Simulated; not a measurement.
C2H3NSi, SMILES `N#C[C][SiH3]` (charge 0, multiplicity 3).

Cartesian coordinates (Å):
```xyz
7

N      3.1036    -0.7589     0.1075
C      1.9444    -0.4757     0.0704
C      0.6766    -0.1660     0.0297
Si    -1.0864     0.2657    -0.0385
H     -1.6045     0.3632     1.3478
H     -1.8055    -0.7965    -0.7832
H     -1.2284     1.5681    -0.7338
```
Charge 0, spin multiplicity 3.

Give the CASSCF energy and the corrected energy for frozen-core SC-NEVPT2@CASSCF(2e,2o)/cc-pVTZ // PBE0-D3(BJ)/def2-TZVP.


The CASSCF energy comes out as -420.8107 Ha; a triplet in a (2e,2o) space is a single configuration, so this is also the restricted open-shell Hartree–Fock energy. The corrected energy comes out as -421.4014 Ha.
